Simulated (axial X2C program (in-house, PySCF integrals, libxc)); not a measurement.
## ZnAt: from the spin-free to the two-component result

Calculated with an in-house relativistic program for diatomic molecules. Spin-free means the one-electron spin-free X2C Hamiltonian; two-component (2c) means X2C with spin–orbit coupling and atomic mean-field two-electron Coulomb and Gaunt terms, so the difference of the two also holds small scalar two-electron terms. Basis: At dyall-cv3z [12s14p10d5f1g], Zn dyall-cv3z [9s10p6d3f2g] (cores contracted in-house); Gaussian nuclei, density fitting, unrestricted open shells. Masses: At 209.987 u, Zn 63.929 u.

Spin-free state: M_S = 1/2, Λ = 0 (beyond evenly filled blocks: σα); fragments At + Zn.

```
  level  Re (Å)  ωe (cm⁻¹)  De (eV)  μ (D)
   PBE0   2.588      189.9    1.236   2.01
     HF   2.619      195.1    0.913   2.78
    MP2   2.535      209.1    1.246    n/a
r2SCAN0   2.565      199.3    1.324   2.05
   BLYP   2.673      158.6    0.874   1.86
   TPSS   2.599      183.9    1.266   1.83
```

Correlated methods: 29 electrons correlated (number of frozen shells: At 5 s, 4 p, 2 d, 1 f; Zn 3 s, 2 p), 281 virtual spin orbitals or spinors in MP2.

Dipoles are positive if Zn is the positive end.

Two-component determinant lowest at the distance of the search:

Ω = 1/2 (⟨Sz⟩ = 0.46, ⟨Lz⟩ = 0.04 at HF); fragments At + Zn.

```json
{"level": "PBE0", "Re (Å)": "2.661", "ωe (cm⁻¹)": "155.5", "De (eV)": "0.620", "μ (D)": "1.54"}
{"level": "HF", "Re (Å)": "2.673", "ωe (cm⁻¹)": "164.1", "De (eV)": "0.215", "μ (D)": "2.34"}
{"level": "MP2", "Re (Å)": "2.579", "ωe (cm⁻¹)": "184.3", "De (eV)": "0.565", "μ (D)": "n/a"}
{"level": "r2SCAN0", "Re (Å)": "2.618", "ωe (cm⁻¹)": "172.4", "De (eV)": "0.774", "μ (D)": "1.64"}
{"level": "BLYP", "Re (Å)": "2.807", "ωe (cm⁻¹)": "113.9", "De (eV)": "0.341", "μ (D)": "1.31"}
{"level": "TPSS", "Re (Å)": "2.670", "ωe (cm⁻¹)": "153.1", "De (eV)": "0.695", "μ (D)": "1.40"}
```

(1) From the two tables, how do the constants change at the MP2 level (2c against spin-free)?

The state is one determinant whose occupation by symmetry is held fixed; it was picked as the lowest of a PBE0 search that is not exhaustive. De is counted from the lowest determinant-based energies of the atoms at the same level, without counterpoise correction. Density functionals use the spin component along the axis (collinear). The functionals have no current-density term, which raises determinants with orbital currents, atoms included.

## Answers

(1) At the MP2 level Re goes up by 0.044 Å and ωe decreases by 24.8 cm⁻¹; De changes by -0.681 eV.

Timing: 12 timed runs behind this (inputs of 2 atoms) took 5.7 to 29 s of wall time each (median 11 s), on 2 threads of Intel Xeon Platinum 8259CL (Skylake/Cascade Lake). The hosts were shared with other jobs.
